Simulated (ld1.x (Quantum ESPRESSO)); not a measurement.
Building the RRKJ potential for curium (Cm) (LDA (PZ), fully relativistic).

Input for ld1.x (Quantum ESPRESSO) 7.5:

```
&input
   title='Cm', zed=96., rel=2, dft='PZ', iswitch=3,
   config='[Rn] 5f7 6d1 7s2 7p0', rel_dist='average',
   nld=7, rlderiv=3.00, eminld=-6.0, emaxld=5.0, deld=0.02
 /
 &inputp
   pseudotype=2, tm=.false., lloc=3,
   nlcc=.true., rcore=0.75,
   file_pseudopw='Cm.UPF', file_wfcaegen='ae.wfc', file_wfcncgen='nc.wfc', file_beta='beta', file_chi='chi'
 /
4
6S  1  0   2.00   0.00  2.40  2.40  0.0
6P  2  1   6.00   0.00  2.55  2.55  0.0
6D  3  2   1.00   0.00  2.75  2.75  0.0
5F  4  3   7.00   0.00  1.15  1.15  0.0
 &test
   configts(1)='5f7 6s2 6p6 6d1 7s2 7p0'
 /
```

Command:

```bash
ld1.x < Cm.in > Cm.out
```

Output (shortened: banner, matrices, multipoles, cross overlaps and the repeated all-electron block are left out):

```
[... start of the log left out ...]
       no projector for channel:   3
       no projector for channel:   3

     ---------------------- Testing the pseudopotential ----------------------

     Cm
     dirac relativistic calculation

     atomic number is 96.00   valence charge is 18.00
     dft =PZ   lsd =0 sic =0 latt =0  beta=0.20 tr2=1.0E-14
     mesh =1295 r(mesh) = 100.54967 xmin = -7.00 dx = 0.01250

     n l  j  nl             e AE (Ry)       e PS (Ry)    De AE-PS (Ry)
     4 3 2.5 5F   1( 3.00)       -0.55422       -0.00000       -0.55422  !
     4 3 3.5 5F   1( 4.00)       -0.45144       -0.00000       -0.45144  !
     1 0 0.5 6S   1( 2.00)       -4.11110       -0.00816       -4.10294  !
     2 1 0.5 6P   1( 2.00)       -2.59041       -0.00005       -2.59036  !
     2 1 1.5 6P   1( 4.00)       -1.71124       -0.00000       -1.71124  !
     3 2 1.5 6D   1( 0.40)       -0.18807       -0.00000       -0.18807  !
     3 2 2.5 6D   1( 0.60)       -0.14538       -0.00000       -0.14538  !
     2 0 0.5 7S   1( 2.00)       -0.34658       -0.00000       -0.34658  !
     3 1 0.5 7P   1( 0.00)       -0.12746       -0.12746        0.00000
     3 1 1.5 7P   1( 0.00)       -0.07611       -0.07611        0.00000

     eps = 1.7E-02  iter =201

     Etot =  -62701.835570 Ry,  -31350.917785 Ha, -853101.933016 eV
     Etotps =   -81.933129 Ry,     -40.966564 Ha,   -1114.757008 eV

     Ekin =      90.747873 Ry,      45.373936 Ha,    1234.687708 eV
     Encl =    -115.485052 Ry,     -57.742526 Ha,   -1571.254181 eV
     Ehrt =      15.928769 Ry,       7.964384 Ha,     216.721939 eV
     Ecxc =     -73.124718 Ry,     -36.562359 Ha,    -994.912474 eV
     (Ecc =     -66.742007 Ry,     -33.371003 Ha,    -908.071260 eV)

     ---------------------- End of pseudopotential test ----------------------
```

The run took about 4.8 s on one core of a shared server CPU.
